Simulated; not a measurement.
Harmonic frequencies (cm⁻¹) at PBE0-D4/def2-TZVP from the program: 25, 36, 72, 165, 206, 251, 347, 365, 570, 673, 733, 735, 899, 956, 956, 986, 1140, 2222, 2224, 2225, 3957.

Each molecule was computed in one conformer, which needn't be the lowest.

(1) Which molecule is it?
A. `C[CH2][AlH][Br]`
B. `[CH3][Al]([OH])[Br]`
C. `C[S][AlH2]`
D. `[OH][Al]([Br])[O][SiH3]`

Answers

(1) D.

Wall times of runs on species here: PBE0-D4/def2-TZVP vibrational analysis (4 runs), 74 s to 1.7 min each. They ran on 2 to 4 threads of AMD EPYC 7R13 or Arm Neoverse V2 (where recorded). Some shared hosts; development build.
